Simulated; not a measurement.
Values are calculated unless marked as measured or tabulated.
I II, configuration [Kr] 4d8 5s2 5p6 (not the ground configuration).

Code: a radial shooting solver on a logarithmic mesh with Libxc functionals. Model: Dirac Kohn-Sham, PBE, spin-unpolarised, spherical densities, point nucleus; open shells fill j = l - 1/2 first.

Energy parts (eV):
part                       energy
total                 -193609.455
kinetic                205246.601
electron-nucleus      -469321.853
Hartree                 75373.717
exchange-correlation    -4907.920

Orbitals (lengths in bohr, moments of r in powers of bohr; <r^-3> diverges for s and p1/2):
| orbital | occ. | eigenvalue (eV) | <1/r> | <r^-3> | <r^2> |
|---|---|---|---|---|---|
| 1s1/2 | 2 | -32989.57 | 56.84 | - | 0.001005 |
| 2s1/2 | 2 | -5120.783 | 13.27 | - | 0.01613 |
| 2p1/2 | 2 | -4806.122 | 13.25 | - | 0.01193 |
| 2p3/2 | 4 | -4507.419 | 12.22 | 5230 | 0.01322 |
| 3s1/2 | 2 | -1056.358 | 4.733 | - | 0.1126 |
| 3p1/2 | 2 | -926.3890 | 4.643 | - | 0.1073 |
| 3p3/2 | 4 | -870.1098 | 4.389 | 1007 | 0.1154 |
| 3d3/2 | 4 | -641.4093 | 4.244 | 161.2 | 0.09703 |
| 3d5/2 | 6 | -629.5662 | 4.178 | 149.1 | 0.09937 |
| 4s1/2 | 2 | -205.7150 | 1.922 | - | 0.6056 |
| 4p1/2 | 2 | -159.8990 | 1.817 | - | 0.6605 |
| 4p3/2 | 4 | -148.5752 | 1.736 | 203.3 | 0.7070 |
| 4d3/2 | 4 | -74.3046 | 1.506 | 25.75 | 0.9025 |
| 4d5/2 | 4 | -72.4482 | 1.486 | 23.64 | 0.9229 |
| 5s1/2 | 2 | -30.4629 | 0.7284 | - | 3.686 |
| 5p1/2 | 2 | -19.1621 | 0.6267 | - | 4.930 |
| 5p3/2 | 4 | -17.7236 | 0.5985 | 25.58 | 5.346 |

The highest occupied level is 5p3/2 at -17.724 eV. The density falls to 0.001 e/bohr^3 at r = 4.12 bohr. Summed over all electrons, <r^2> = 53.27 bohr^2, which gives a Langevin (diamagnetic) susceptibility term of -42.2 x 10^-6 cm^3/mol.

Timing: the calculation behind this took 0.14 s (wall time) on one thread (processor not recorded).
